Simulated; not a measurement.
`FC/C=C\Br` at its PBE0-D4/def2-TZVP geometry, where that method's forces vanish. Charge 0, multiplicity 1.

```xyz
9

F     0.6724   -2.1317    0.0632
C     0.2802   -0.9176    0.5964
C     0.3601    0.1340   -0.4496
C    -0.4555    1.1624   -0.6044
Br   -1.9363    1.5127    0.5036
H    -0.7351   -1.0211    0.9862
H     0.9560   -0.6899    1.4291
H     1.1904    0.0453   -1.1456
H    -0.3321    1.9059   -1.3790
```

Q: What forces (eV/Å) does r2SCAN-D4/def2-TZVPP give on these atoms? (Estimate.)

A: The calculation gave: 
```
F1   0.111 -0.321 -0.142
C2  -0.104  0.277  0.169
C3   0.117 -0.137 -0.004
C4   0.044  0.138 -0.187
Br5 -0.160  0.050  0.120
H6  -0.002 -0.003  0.002
H7   0.010 -0.008  0.020
H8   0.001 -0.001  0.005
H9  -0.018  0.005  0.017
```

Wall times of runs on this molecule (9 atoms): PBE0-D4/def2-TZVPP single point, 2.9 s; PBE0-D4/def2-TZVP relaxation, 43 s. They ran on 4 threads of Arm Neoverse V2. The hosts were shared with other jobs. The program was a development build.
